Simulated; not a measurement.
Reactions of CH9AlOSi2, SMILES `[CH3][Al]([SiH3])[O][SiH3]`.

Isolated molecules relaxed with PBE0-D4/def2-TZVP; ΔE leaves out vibrations. CCSD(T)/CBS is the MP2 limit (def2-TZVPP, def2-QZVPP) plus CCSD(T) − MP2 in def2-TZVPP, frozen cores. This one scheme is used for every species. Triplets are unrestricted, without spin–orbit coupling. For Ge outer-core shells are correlated without core-valence functions, which leaves a few kJ/mol of doubt a bond. Scalar relativity is left out up to krypton. One conformer a species, not always the lowest.

Q: Order these by ΔE at CCSD(T)/CBS, lowest first. (Best estimate.)
A. `[CH3][Al]([SiH3])[O][SiH3]` + H₂O → `[CH3][Al]([OH])[O][SiH3]` + SiH₄
B. `[CH3][Al]([SiH3])[O][SiH3]` + `OC[BH][AlH2]` → `[CH3][Al]([AlH2])[SiH3]` + `OCBO[SiH3]`
C. `[CH3][Al]([SiH3])[O][SiH3]` + `BC[SiH2]F` → `BC([SiH3])[SiH2]F` + `[CH3][Al]([OH])[SiH3]`
D. `[CH3][Al]([SiH3])[O][SiH3]` + `N[CH2][GeH3]` → `[SiH3][O][AlH][SiH3]` + `[CH3][GeH2][CH2]N`
E. `[CH3][Al]([SiH3])[O][SiH3]` + H₂ → `[SiH3][O][AlH][SiH3]` + CH₄
F. `[CH3][Al]([SiH3])[O][SiH3]` → `[SiH3][O][AlH][SiH3]` + `[CH2]` (triplet)
G. `[CH3][Al]([SiH3])[O][SiH3]` + `C=C[Si](N)(O)F` → `C=C[Si](N)(F)OC` + `[SiH3][O][AlH][SiH3]`
H. `[CH3][Al]([SiH3])[O][SiH3]` + CH₃NH₂ → `C[NH][Al]([CH3])[SiH3]` + silanol

A: A (-136.3 kJ/mol), E (-19.2 kJ/mol), B (-4.5 kJ/mol), D (+17.5 kJ/mol), H (+67.6 kJ/mol), C (+90.0 kJ/mol), G (+104.8 kJ/mol), F (+483.9 kJ/mol).

Largest T1 diagnostic: 0.013, for `[SiH3][O][AlH][SiH3]`.

Wall times of runs on species here (2 to 15 atoms): PBE0-D4/def2-TZVPP single point (21 runs), 0.05 to 4.8 s each on 2 to 4 threads, plus one NVIDIA H100 GPU for one of the runs; PBE0-D4/def2-TZVP vibrational analysis (15 runs), 0.15 s to 3.8 min each on 2 to 4 threads. They ran on various AMD EPYC, Arm Neoverse and Intel Xeon processors (where recorded). Some hosts and some GPUs were shared, so the times are rough. The program was a development build.
